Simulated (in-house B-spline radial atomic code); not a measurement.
# Neutral francium: [Kr] 4d10 4f14 5s2 (5p1/2)2 (5p3/2)3 5d10 6s2 6p6 7s1 (8p1/2)1 (an excited or competing configuration)

Computed with a radial B-spline atomic code at the basis-set limit: Dirac-Hartree-Fock, average of the jj configuration, Fermi nucleus of rms radius 5.6951 fm.

Screening seen three ways: the hydrogenic charge with the same mean radius, Z_r = [3n² - l(l+1)]/(2<r>), the one with the same energy, Z_e = n√(-2ε), and Slater's rules. Values are occupation-weighted means over j. An effective charge above Z reflects the relativistic contraction of the inner shells.

```
shell  electrons   ε (eV)  <r> (bohr)     Z_r    Z_e  Slater
   1s          2  -101860      0.0148  101.34  86.52   86.70
   2s          2   -18807     0.06146   97.63  74.36   82.85
   2p          6   -16130     0.05652   88.46  68.86   82.85
   3s          2  -4730.4      0.1596   84.57  55.94   75.75
   3p          6  -3952.9      0.1621   77.13  51.13   75.75
   3d         10  -3116.2      0.1485   70.70  45.40   65.85
   4s          2  -1200.4      0.3497   68.62  37.57   59.25
   4p          6  -938.31      0.3724   61.77  33.22   59.25
   4d         10  -623.26      0.3901   53.84  27.07   47.85
   4f         14  -292.31       0.396   45.45  18.54   36.45
   5s          2  -263.94      0.7518   49.88  22.02   29.70
   5p          5  -186.63      0.8393   43.49  18.52   29.70
   5d         10  -81.876       1.018   33.88  12.27   16.85
   6s          2  -46.497       1.734   31.14  11.09   10.10
   6p          6  -25.184         2.1   25.24   8.16   10.10
   7s          1  -7.3809       4.591   16.01   5.16    3.20
   8p          1  -1.2794       15.46    6.14   2.45    1.15
```

The least bound orbital is 8p1/2 at -1.279 eV, and it is also the most diffuse (<r> = 15.46 bohr). The part-filled 5p shell lies below the filled 6p shell in orbital energy.

For the 1s electron the small component carries 11.2 % of the norm, the zero-frequency Breit interaction raises the level by 420.6 eV, self-energy by 280.1 eV, and vacuum polarisation lowers it by 64.53 eV.

The calculation behind this took 5 s on one thread (processor not recorded).
